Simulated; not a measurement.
Coherent X-ray form factor from a spherical all-electron density. Calculated with a radial shooting solver on a logarithmic mesh with Libxc functionals: Dirac Kohn-Sham, PBE, spin-unpolarised, spherical densities, finite nucleus; Fermi nuclear charge, rms radius of each element as measured or else 0.836 A^(1/3) + 0.57 fm.

sin(theta)/lambda (1/angstrom),f0 (electrons)
0.05,83.656
0.1,80.241
0.15,75.936
0.2,71.579
0.25,67.492
0.3,63.717
0.4,56.949
0.5,51.058
0.6,45.990
0.8,37.968
1,31.855
1.25,25.825
1.5,21.277
2,15.940

The species is in the configuration that NIST lists as its ground one. Which atom or ion scatters so?

Answer. Neutral astatine, [Hg] 6p5. Extrapolating in s^2 from the first two rows gives f0(0) = 84.8, near the electron count 85; among species with that count, the fall with angle is slower the higher Z, and the table is that of Z = 85; from so few rows the species is fixed only to a neighbour or two.

The run behind this took 0.16 s on one thread (processor not recorded).
